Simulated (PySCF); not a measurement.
Ga(Cl)2(OH)(OH2) (Cl2GaH3O2), SMILES O.[OH][Ga]([Cl])[Cl] (of its parts, which are bonded in the computed structure), neutral, multiplicity 1. Atoms are numbered in the order given.

```xyz
8

Ga    -0.1198     0.1410    -0.1004
Cl     1.5973     0.0456    -1.4044
Cl     0.2152     0.2237     2.0456
O     -1.6781     0.8058    -0.7290
H     -1.6079     1.5158    -1.3784
O     -1.1064    -1.6952    -0.1159
H     -1.9629    -1.3587    -0.4463
H     -1.2514    -1.9921     0.7981
```
Charge 0, spin multiplicity 1.

Geometry optimised at B3LYP-D3(BJ)/def2-SVP. The structure was generated by enumeration; whether it is a known compound was not checked. Other conformers were not sampled.

All values below come from PBE/pcSseg-1 in PySCF.

GIAO shieldings, no solvent; atoms listed in one row are averaged. δ = σ(ref) − σ: ³⁵Cl against HCl (σ = 936.5 ppm); ¹⁷O against H2O (σ = 334.3 ppm); ¹H against TMS (σ = 31.49 ppm), references at their B3LYP-D3(BJ)/def2-TZVP geometries, non-relativistic (without spin–orbit terms, shifts of atoms bonded to Cl or Br come out too high).

| nucleus | atoms | count | δ (ppm) |
|---|---|---|---|
| ³⁵Cl | Cl2 | 1 | 37.6 |
| ³⁵Cl | Cl3 | 1 | 34.6 |
| ¹⁷O | O6 | 1 | 73.8 |
| ¹⁷O | O4 | 1 | 71.6 |
| ¹H | H7 | 1 | 4.11 |
| ¹H | H8 | 1 | 3.04 |
| ¹H | H5 | 1 | 1.96 |
